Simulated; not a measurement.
Rn II, 85 electrons, occupied as [Xe] 4f14 5d9 6s2 6p5 6d1 (not the ground configuration).

Method: scalar-relativistic Kohn-Sham, SCAN, spin-polarised, spherical densities, finite nucleus; open shells are filled with parallel spins first (spin-orbit coupling, left out, can overturn this in heavy ions); meta-GGA in the generalised Kohn-Sham scheme; Fermi nuclear charge, rms radius 5.6915 fm; computed with a radial shooting solver on a logarithmic mesh with Libxc functionals.

Energy parts (eV):
part                       energy
total                  -640788.28
kinetic                 734328.39
electron-nucleus      -1605661.33
Hartree                 241979.30
exchange-correlation    -11434.63

Orbitals (lengths in bohr, moments of r in powers of bohr; <r^-3> diverges for s and p1/2; r(max) is where P^2 peaks):
orbital  occ.  eigenvalue (eV)    r(max)  <r^-3>      <r^2>
1s up       1        -98685.10  0.009125       -  0.0003153
1s down     1        -98685.07  0.009125       -  0.0003153
2s up       1        -18020.45   0.05338       -   0.004749
2s down     1        -18020.32   0.05338       -   0.004749
2p up       3        -15284.34   0.04490   35870   0.004118
2p down     3        -15284.20   0.04490   35870   0.004118
3s up       1        -4449.436    0.1506       -    0.03043
3s down     1        -4449.360    0.1506       -    0.03043
3p up       3        -3671.931    0.1517    8482    0.03194
3p down     3        -3671.838    0.1517    8482    0.03194
3d up       5        -2924.070    0.1240   993.9    0.02655
3d down     5        -2923.925    0.1240   993.9    0.02655
4s up       1        -1083.506    0.3374       -     0.1433
4s down     1        -1083.268    0.3375       -     0.1433
4p up       3        -827.8152    0.3573    2143     0.1650
4p down     3        -827.6066    0.3574    2142     0.1650
4d up       5        -545.4595    0.3620   225.7     0.1830
4d down     5        -545.2168    0.3620   225.7     0.1829
4f up       7        -238.9167    0.3211   47.98     0.1961
4f down     7        -238.6378    0.3211   48.01     0.1958
5s up       1        -224.5213    0.7199       -     0.6599
5s down     1        -223.0279    0.7188       -     0.6587
5p up       3        -149.6573    0.7995   447.3     0.8424
5p down     3        -148.1044    0.7990   448.1     0.8430
5d up       5         -65.3623    0.9248   35.89      1.277
5d down     4         -64.0347    0.9249   35.74      1.280
6s up       1         -36.8090     1.606       -      3.584
6s down     1         -35.7596     1.597       -      3.552
6p up       3         -20.4214     1.944   61.67      5.548
6p down     2         -19.0924     1.962   63.55      5.495
6d up       1          -5.5271     3.041   2.236      16.79

The highest occupied level is 6d up at -5.527 eV. Summed over all electrons, <r^2> = 75.84 bohr^2, which gives a Langevin (diamagnetic) susceptibility term of -60.1 x 10^-6 cm^3/mol. The spin density at the nucleus is -24.95 e/bohr^3 (1s -0.86, 2s -0.44, 3s 0.63, 4s 5.80, 5s -16.52, 6s -13.56). Spin moment in Bohr magnetons: 3. The electron density at the nucleus is 4.092e+06 e/bohr^3 (large components only). The density falls to 0.001 e/bohr^3 at r = 4.58 bohr.

Empty levels of this run are not shown, since the potential may be unsettled where no density lies.

Timing: the calculation behind this took 0.38 s on one thread (processor not recorded).
